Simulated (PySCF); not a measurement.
## Dy(OCH3)3(H2O) at several levels of theory

Computed with PySCF 2.14.0 (density fitting, no spin-orbit coupling) at the geometry relaxed with PBE0:

```xyz
19
Dy(OCH3)3(H2O) (singlet in the valence; each metal's 4f electrons, 9 of them, lie in its core potential, out of spins and levels)
Dy    0.1335   -0.1335    0.0018
O     1.1365    1.3728    1.0080
C     1.8810    2.2440    1.7676
H     2.6524    2.7727    1.1701
H     1.2557    3.0284    2.2432
H     2.4185    1.7315    2.5914
O    -1.3728   -1.1365    1.0080
C    -2.2440   -1.8810    1.7676
H    -2.7727   -2.6524    1.1701
H    -1.7315   -2.4185    2.5914
H    -3.0284   -1.2557    2.2432
O     1.2198   -1.2198   -1.3763
C     1.9977   -1.9977   -2.1999
H     1.7984   -1.7984   -3.2729
H     3.0823   -1.8237   -2.0436
H     1.8237   -3.0823   -2.0436
O    -1.3880    1.3880   -1.1470
H    -1.2472    2.3418   -1.1030
H    -2.3418    1.2472   -1.1030
```

```tsv
level	basis	state	HOMO (eV)	gap (eV)	charge on Dy1 (e)	population of f-type functions on Dy1 (polarisation alone where 4f lies in the core)	dipole about the centre of mass (D)	largest force component (eV/Å)
PBE0	Dy lcecp-1-SVP with ECP55, O def2-SVP, C def2-SVP, H def2-SVP	singlet	-6.49	5.88	1.11	0.08	4.85	0.02
CAM-B3LYP	the same	singlet	-7.87	7.97	1.05	0.09	4.89	0.15
PBE	the same	singlet	-4.96	3.56	0.86	0.08	4.75	0.51
```

In the lcecp rows the 4f levels are missing from HOMO and gap, and the state counts the valence alone.

Charges are Mulliken's, which hang on the basis. The relaxation used the grid (50, 194), these runs (75, 302) or, all-electron (x2c bases, spin-free X2C Hamiltonian), (99, 590).

Task: What does PBE0 with Dy lcecp-1-TZVP with ECP55, O def2-TZVP, C def2-TZVP, H def2-TZVP give here?

Result: state singlet, HOMO (eV) -6.64, gap (eV) 5.74, charge on Dy1 (e) 1.55, population of f-type functions on Dy1 (polarisation alone where 4f lies in the core) 0.10, dipole about the centre of mass (D) 4.87, largest force component (eV/Å) 0.34. Time: 71 s on 4 threads of Arm Neoverse N1 (shared host), from free ions and atoms.

In the first row's basis the gap widens with exact exchange: 3.6 eV for PBE (none); 5.9 eV for PBE0 (a fixed share); 8.0 eV for CAM-B3LYP (rising or full at long range).

A frequency check found unstable modes (4, the lowest at -57 cm⁻¹), so the relaxed geometry is probably a saddle point. An lcecp potential fixes the number of 4f electrons, so in runs with it no electron can move into or out of that shell.
